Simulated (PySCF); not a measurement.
Isomers of C7H12GaN.

All values: CAM-B3LYP/def2-SVPD (PySCF) at PBE0-D3(BJ)/def2-SVP geometries, gas phase, one conformer each. Core orbitals are frozen in the response; Δα² is half the sum of the squared differences of the principal polarisabilities. The calculation is non-relativistic, for gallium too.

**Question.** Rank by dipole moment, lowest first.
A. `Cc1ccc[n+]([GaH3-])c1C`
B. `[CH3:1][CH2:2][c:3]1[cH:4][cH:5][n+:6]([GaH3-:7])[cH:8][cH:9]1` with C1–C2–C3–C4 88°
C. `[CH3:1][Ga@@H-:2]([NH3+:3])[c:4]1[cH:5][cH:6][cH:7][cH:8][cH:9]1` with C1–Ga2–C4–C5 -11°
D. `[CH3:1][CH2:2][GaH2-:3][n+:4]1[cH:5][cH:6][cH:7][cH:8][cH:9]1` with C1–C2–Ga3–N4 56°, C2–Ga3–N4–C5 84°
E. `[CH2:1]=[C:2]([CH3:3])[C@@H:4]([C:5]#[C:6][CH3:7])[NH:8][GaH2:9]` with C1–C2–C4–C5 -117°, C2–C4–N8–Ga9 -117°
F. `[CH3:1][C:2]#[C:3][C@H:4]1[CH2:5][CH2:6][N:7]([GaH2:8])[CH2:9]1` with C6–N7–Ga8–H -24° and 170°, C3–C4–C5–C6 88°, C4–C5–C6–N7 -1°, C5–C6–N7–Ga8 -94°, C6–N7–C9–C4 -48°

**Answer.** E (1.17 D), F (2.29 D), C (4.56 D), D (6.34 D), A (6.67 D), B (7.68 D).

**Question.** Rank by HOMO energy, lowest first.
A. `[CH3:1][C:2]#[C:3][C@H:4]1[CH2:5][CH2:6][N:7]([GaH2:8])[CH2:9]1` with C6–N7–Ga8–H -24° and 170°, C3–C4–C5–C6 88°, C4–C5–C6–N7 -1°, C5–C6–N7–Ga8 -94°, C6–N7–C9–C4 -48°
B. `[CH3:1][N@@H+:2]([GaH3-:3])[c:4]1[cH:5][cH:6][cH:7][cH:8][cH:9]1` with C1–N2–C4–C5 -40°
C. `[CH3:1][Ga@@H-:2]([NH3+:3])[c:4]1[cH:5][cH:6][cH:7][cH:8][cH:9]1` with C1–Ga2–C4–C5 -11°
D. `[CH3:1][CH2:2][GaH2-:3][n+:4]1[cH:5][cH:6][cH:7][cH:8][cH:9]1` with C1–C2–Ga3–N4 56°, C2–Ga3–N4–C5 84°
E. `Cc1ccc[n+]([GaH3-])c1C`

**Answer.** E (-8.52 eV), B (-8.29 eV), C (-8.06 eV), D (-7.79 eV), A (-7.51 eV).

**Question.** Rank by HOMO–LUMO gap, highest first.
A. `Cc1ccc[n+]([GaH3-])c1C`
B. `[CH3:1][N@@H+:2]([GaH3-:3])[c:4]1[cH:5][cH:6][cH:7][cH:8][cH:9]1` with C1–N2–C4–C5 -40°
C. `[CH3:1][CH2:2][GaH2-:3][n+:4]1[cH:5][cH:6][cH:7][cH:8][cH:9]1` with C1–C2–Ga3–N4 56°, C2–Ga3–N4–C5 84°
D. `[CH3:1][CH2:2][c:3]1[cH:4][cH:5][n+:6]([GaH3-:7])[cH:8][cH:9]1` with C1–C2–C3–C4 88°
E. `[CH3:1][C:2]#[C:3][C@H:4]1[CH2:5][CH2:6][N:7]([GaH2:8])[CH2:9]1` with C6–N7–Ga8–H -24° and 170°, C3–C4–C5–C6 88°, C4–C5–C6–N7 -1°, C5–C6–N7–Ga8 -94°, C6–N7–C9–C4 -48°
F. `[CH3:1][Ga@@H-:2]([NH3+:3])[c:4]1[cH:5][cH:6][cH:7][cH:8][cH:9]1` with C1–Ga2–C4–C5 -11°

**Answer.** B (8.66 eV), F (8.36 eV), E (8.12 eV), A (7.92 eV), D (7.71 eV), C (6.93 eV).

All values together:

| SMILES | μ (D) | HOMO (eV) | LUMO (eV) | α (Å³) | Δα (Å³) | ΔSCF removal energy (eV) |
| --- | --- | --- | --- | --- | --- | --- |
| C[CH2][GaH2-][n+]1ccccc1 | 6.34 | -7.79 | -0.87 | 17.80 | 5.15 | 8.45 |
| CCc1cc[n+]([GaH3-])cc1 | 7.68 | -8.43 | -0.72 | 18.35 | 8.55 | 9.31 |
| CC#C[C@H]1CC[N]([GaH2])C1 | 2.29 | -7.51 | 0.61 | 16.95 | 5.11 | 7.93 |
| C=C(C)[C@@H](C#CC)[NH][GaH2] | 1.17 | -8.16 | 0.12 | 18.00 | 6.27 | 8.64 |
| Cc1ccc[n+]([GaH3-])c1C | 6.67 | -8.52 | -0.61 | 18.19 | 8.07 | 9.35 |
| C[N@@H+]([GaH3-])c1ccccc1 | 4.36 | -8.29 | 0.37 | 18.18 | 7.55 | 8.87 |
| [CH3][Ga@@H-]([NH3+])[c]1ccccc1 | 4.56 | -8.06 | 0.31 | 18.09 | 8.07 | 8.63 |

Conformers: `[CH3:1][CH2:2][GaH2-:3][n+:4]1[cH:5][cH:6][cH:7][cH:8][cH:9]1` with C1–C2–Ga3–N4 56°, C2–Ga3–N4–C5 84°; `[CH3:1][CH2:2][c:3]1[cH:4][cH:5][n+:6]([GaH3-:7])[cH:8][cH:9]1` with C1–C2–C3–C4 88°; `[CH3:1][C:2]#[C:3][C@H:4]1[CH2:5][CH2:6][N:7]([GaH2:8])[CH2:9]1` with C6–N7–Ga8–H -24° and 170°, C3–C4–C5–C6 88°, C4–C5–C6–N7 -1°, C5–C6–N7–Ga8 -94°, C6–N7–C9–C4 -48°; `[CH2:1]=[C:2]([CH3:3])[C@@H:4]([C:5]#[C:6][CH3:7])[NH:8][GaH2:9]` with C1–C2–C4–C5 -117°, C2–C4–N8–Ga9 -117°; `[CH3:1][N@@H+:2]([GaH3-:3])[c:4]1[cH:5][cH:6][cH:7][cH:8][cH:9]1` with C1–N2–C4–C5 -40°; `[CH3:1][Ga@@H-:2]([NH3+:3])[c:4]1[cH:5][cH:6][cH:7][cH:8][cH:9]1` with C1–Ga2–C4–C5 -11°.

**Question.** By how much does the ΔSCF value exceed −ε(HOMO) over the species that have both?

**Answer.** By 0.42 to 0.88 eV, 0.63 eV on average, over 7 species.

Run times: 7 timed runs behind this (TDDFT CAM-B3LYP/def2-SVPD; inputs of 21 atoms) took 4 to 20 min of wall time each (median 10 min), on one thread of various Arm Neoverse processors. The hosts were shared with other jobs, which can slow a run.
